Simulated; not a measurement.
Np10+, 83 electrons, occupied as [Hg] 5f1 6p2 (the NIST ground configuration). Calculated with a radial shooting solver on a logarithmic mesh with Libxc functionals: Dirac Kohn-Sham, exchange-only PBE, spin-unpolarised, spherical densities, finite nucleus; open shells fill j = l - 1/2 first; Fermi nuclear charge, rms radius 5.7436 fm.

Radial electron density D(r) = 4 pi r^2 rho(r):

| r (bohr) | D(r) (e/bohr) |
|---|---|
| 0.001703 | 46.88 |
| 0.002272 | 64.47 |
| 0.00303 | 85.52 |
| 0.004042 | 108.3 |
| 0.005434 | 129.5 |
| 0.007247 | 142.8 |
| 0.009666 | 144.3 |
| 0.01289 | 135.4 |
| 0.0172 | 127.2 |
| 0.02293 | 135.5 |
| 0.03059 | 162.2 |
| 0.0408 | 180.5 |
| 0.05441 | 165.2 |
| 0.07258 | 145.9 |
| 0.0968 | 165.0 |
| 0.1291 | 170.2 |
| 0.1722 | 122.7 |
| 0.2297 | 113.3 |
| 0.3063 | 124.9 |
| 0.4086 | 78.71 |
| 0.5493 | 43.85 |
| 0.7326 | 35.79 |
| 0.9771 | 20.97 |
| 1.303 | 9.338 |
| 1.738 | 2.892 |
| 2.318 | 0.3736 |
| 3.092 | 0.01267 |

D(r) has 4 maxima, at r = 0.00864, 0.0415, 0.115, 0.287 bohr, and minima at 0.0178, 0.0732, 0.205 bohr, inside which lie 2.07, 10.90, 30.18 electrons.

Timing: the calculation behind this took 0.17 s of wall time on one thread (processor not recorded).
